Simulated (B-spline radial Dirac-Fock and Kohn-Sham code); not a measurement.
Kohn-Sham estimates against Dirac-Fock for the levels of At⁶⁷⁺

System: At⁶⁷⁺, configuration [Ne] 3s2 3p6.

The density-functional columns are spherical, spin-unpolarised Dirac-Kohn-Sham results without Breit or QED terms: −ε is minus the orbital energy of the initial state and ΔSCF the difference of two total energies. The reference in the last column comes from relaxed Dirac-Fock hole states (ΔSCF) with Breit and QED corrections and a finite nucleus. All numbers are from a radial atomic solver, in eV; a selection of levels is shown. The Kohn-Sham columns are given as differences from the reference. For the 1s level of heavy atoms much of the gap between ΔSCF and the reference is the Breit and QED part, -562.3 eV here; for other levels the error of the functional can be larger.

```csv
level,LDA −ε − DF,LDA ΔSCF − DF,Dirac-Fock
K,-184.0,+554.5,101278.5
L1,-202.0,-22.1,22867.0
L2,-140.2,+81.5,22207.6
L3,-161.9,+26.5,19591.8
M1,-94.9,-20.2,8986.8
M2,-53.2,+26.9,8718.0
M3,-60.9,+12.2,8031.8
```

For the outermost level NIST gives 8030 ± 40 eV (theoretical); the differences from it are LDA −ε -59.13, LDA ΔSCF +13.98, Dirac-Fock +1.80 eV.

Values without a named source are computed, but for edge energies of neutral atoms, which are taken from tables.
